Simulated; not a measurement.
Q: Species: Th78+. Configuration: [Ne] 3s2 (the NIST ground configuration). Method: scalar-relativistic Kohn-Sham, XLYP, spin-polarised, spherical densities, finite nucleus; Fermi nuclear charge, rms radius 5.7848 fm; computed with a radial shooting solver on a logarithmic mesh with Libxc functionals. Some entries of the table are withheld. Estimate them.

| orbital | occ. | eigenvalue (Ry) | r(max) (bohr) |
|---|---|---|---|
| 1s | 2 | (1) | 0.008450 |
| 2s | 2 | -2032.358 | (2) |
| 2p | 6 | -1791.731 | 0.04203 |
| 3s | 2 | -831.6750 | 0.1344 |

A: 
(1) 1s eigenvalue (Ry): -8641.611
(2) 2s r(max) (bohr): 0.04964

Timing: the run behind this took 0.14 s of wall time on one thread (processor not recorded).
